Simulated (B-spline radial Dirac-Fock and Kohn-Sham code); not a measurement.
**Kohn-Sham estimates against Dirac-Fock for the levels of Np⁵⁺**

System: neptunium as Np⁵⁺ in the configuration [Rn] 5f1 6d1 (an excited configuration).

The density-functional columns are spherical, spin-unpolarised Dirac-Kohn-Sham results without Breit or QED terms: −ε is minus the orbital energy of the initial state and ΔSCF the difference of two total energies. The reference in the last column comes from multi-electron Dirac-Fock with separately optimised hole states, Breit and Lamb-shift corrections added in first order. All numbers are from a radial B-spline solver, in eV; a selection of levels is shown. The Kohn-Sham columns are given as differences from the reference. For the 1s level of heavy atoms much of the gap between ΔSCF and the reference is the Breit and QED part, -764.5 eV here; for other levels the error of the functional can be larger.

| level | LDA −ε − DF | LDA ΔSCF − DF | Dirac-Fock |
| --- | --- | --- | --- |
| K (1s) | -25.6 | +761.1 | 118736.7 |
| L1 (2s) | -188.5 | -34.7 | 22506.9 |
| L2 (2p1/2) | -113.2 | +88.1 | 21674.4 |
| L3 (2p3/2) | -156.7 | -1.0 | 17683.7 |
| M1 (3s) | -120.3 | -71.5 | 5823.6 |
| M2 (3p1/2) | -95.2 | -42.3 | 5447.6 |
| M3 (3p3/2) | -97.0 | -51.6 | 4517.5 |
| M4 (3d3/2) | -72.0 | -17.5 | 3927.4 |
| M5 (3d5/2) | -75.1 | -23.0 | 3742.3 |
| N1 (4s) | -73.1 | -49.8 | 1583.3 |
| N2 (4p1/2) | -62.3 | -38.8 | 1412.8 |
| N3 (4p3/2) | -60.8 | -39.4 | 1166.7 |
| N4 (4d3/2) | -45.8 | -24.2 | 894.8 |
| N5 (4d5/2) | -45.6 | -24.5 | 849.7 |
| N6 (4f5/2) | -23.9 | -2.1 | 490.2 |
| N7 (4f7/2) | -24.3 | -2.7 | 478.8 |
| O1 (5s) | -29.3 | -16.4 | 416.8 |
| O2 (5p1/2) | -23.1 | -10.6 | 347.5 |
| O3 (5p3/2) | -23.7 | -12.1 | 288.6 |
| O4 (5d3/2) | -11.5 | -0.7 | 182.9 |
| O5 (5d5/2) | -11.5 | -0.9 | 173.9 |
| O6,7 (5f) | -6.0 | +2.5 | 67.53 |
| P1 (6s) | -9.9 | -2.4 | 115.3 |
| P2 (6p1/2) | -5.8 | +1.3 | 91.06 |
| P3 (6p3/2) | -5.5 | +1.0 | 78.65 |
| P4,5 (6d) | -3.9 | +1.3 | 50.56 |

Values without a named source are computed, but for edge energies of neutral atoms, which are taken from tables.
